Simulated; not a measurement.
Program: an electronic-structure code.

Input:

```yaml
crystal:
  lattice:
    - [6.62, 0.0, 0.0]
    - [4.965, 8.599632, 0.0]
    - [0.0, 0.0, 18.27614]
  atoms:
    - { symbol: Sc, position: [0.0, 0.0, 0.0547161] }
    - { symbol: Sc, position: [0.5, 0.0, 0.0547161] }
    - { symbol: Sc, position: [0.0, 0.3333333, 0.0547161] }
    - { symbol: Sc, position: [0.5, 0.3333333, 0.0547161] }
    - { symbol: Sc, position: [0.0, 0.6666667, 0.0547161] }
    - { symbol: Sc, position: [0.5, 0.6666667, 0.0547161] }
    - { symbol: Sc, position: [-0.21363367, 0.24993876, 0.20030997] }
    - { symbol: Sc, position: [0.27838789, 0.24451264, 0.19619069] }
    - { symbol: Sc, position: [-0.22496247, 0.60222502, 0.19227873] }
    - { symbol: Sc, position: [0.27457816, 0.60001375, 0.21215874] }
    - { symbol: Sc, position: [-0.17908345, 0.92132896, 0.20196698] }
    - { symbol: Sc, position: [0.30525126, 0.9080753, 0.19341717] }
    - { symbol: Sc, position: [-0.06514381, 0.05432087, 0.34701487] }
    - { symbol: Sc, position: [0.47945472, 0.00583671, 0.34438308] }
    - { symbol: Sc, position: [-0.02382161, 0.37906552, 0.34678483] }
    - { symbol: Sc, position: [0.48499092, 0.37168615, 0.33262808] }
    - { symbol: Sc, position: [-0.04767524, 0.69212276, 0.35635293] }
    - { symbol: Sc, position: [0.46295898, 0.70209108, 0.3583804] }
    - { symbol: S, position: [0.21816051, 0.96476487, 0.44837187] }
basis:
  ecutwfc: 420.0
kpoints:
  mp_grid: { grid: [3, 2, 1] }
hamiltonian:
  xc: pbe
scf:
  occupations: { method: fermi_dirac, width: 0.15 }
  lower_state_search: "off"
  max_iter: 61
md:
  timestep: 2
  n_steps: 25
  ensemble: nvt
  temperature: 1800.0
  initial_velocities: maxwell_boltzmann
  seed: 798592
  friction: 0.01
  constraints: [{ sites: [0, 1, 2, 3, 4, 5] }]
```

Run as:

```bash
$ dft run input.yaml --threads 4 --pin off --max-ram 10240MiB --backend cpu --events-out ev --progress --plain --runs-dir out
```

Problem. What happens when this is run?

Solution. The input was rejected before any iteration.

```
Error: YAML parse error: error: line 39 column 13: unknown variant `nvt`, expected one of nve, nve_milne, nvt_langevin, nvt_nose_hoover, npt_langevin
  --> <input>:39:13
   |
37 |   timestep: 2
38 |   n_steps: 25
39 |   ensemble: nvt
   |             ^ unknown variant `nvt`, expected one of nve, nve_milne, nvt_langevin, nvt_nose_hoover, npt_langevin
40 |   temperature: 1800.0
41 |   initial_velocities: maxwell_boltzmann
```

The PBE dynamics run behind this (19 atoms in its input) lasted 0.03 s of wall time on 4 threads of Intel Xeon Platinum 8488C (Sapphire Rapids). The host was shared, so the time is rough. The program was a development build.
